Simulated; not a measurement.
Program: an electronic-structure code. Geometries: PBE0-D4/def2-TZVP. ΔE: electronic, gas phase. CCSD(T)/CBS adds triple-zeta CCSD(T) − MP2 to the extrapolated MP2 energy (def2 sets, frozen cores). This one scheme is used for every species. DFT in def2-TZVPP. B3LYP here is the variant with VWN-RPA as its local correlation; programs differ in this. Each species was taken in one conformer, which may not be the lowest.

Consider the ligand exchange at the Si–C bond: `C=C[SiH](C)S` + NH₃ → `C[SiH](N)S` + `C=C`.

```
             level  ΔE (kJ/mol)  difference from CCSD(T)/CBS
         r2SCAN-D4        -48.0                          0.0
           PBE0-D4        -44.3                          3.7
          B3LYP-D4        -49.0                         -1.0
           ωB97M-V        -49.9                         -1.9
               PBE        -44.1                          3.9
    MP2/def2-TZVPP        -46.1                          1.9
SCS-MP2/def2-TZVPP        -48.6                         -0.6
CCSD(T)/def2-TZVPP        -47.1                          0.9
    MP2/def2-QZVPP        -46.9                          1.1
      HF/CBS(def2)        -61.6                        -13.6
       CCSD(T)/CBS        -48.0                            0
```

Largest T1 diagnostic among the species: 0.011.

In def2-TZVPP, CCSD(T) changes the Hartree–Fock value by +13.9 kJ/mol (the triples alone add +2.8 kJ/mol) and MP2 changes it by +14.8 kJ/mol. The D4 term adds +4.3 kJ/mol with B3LYP and +2.7 kJ/mol with PBE0; it sums over pairs of atoms, weighted by their polarisabilities, and B3LYP, whose exchange is more repulsive, gets the larger term.

CCSD(T)/CBS has its own doubt, a few kJ/mol and more with outer-core shells, so smaller differences from it don't rank the levels.

Wall-clock times of runs on species here (4 to 13 atoms): PBE0-D4/def2-TZVPP single point (4 runs), 0.46 to 7 s each; r2SCAN-D4/def2-TZVPP single point (4 runs), 1.1 to 11 s each; PBE0-D4/def2-TZVP vibrational analysis (3 runs), 7.5 s to 6.3 min each; CCSD(T)/def2-TZVPP single point (4 runs), 1.6 s to 6.8 min each. They ran on 2 to 4 threads of various AMD EPYC and Arm Neoverse processors. The hosts were shared, so the times are rough. The program was a development build.
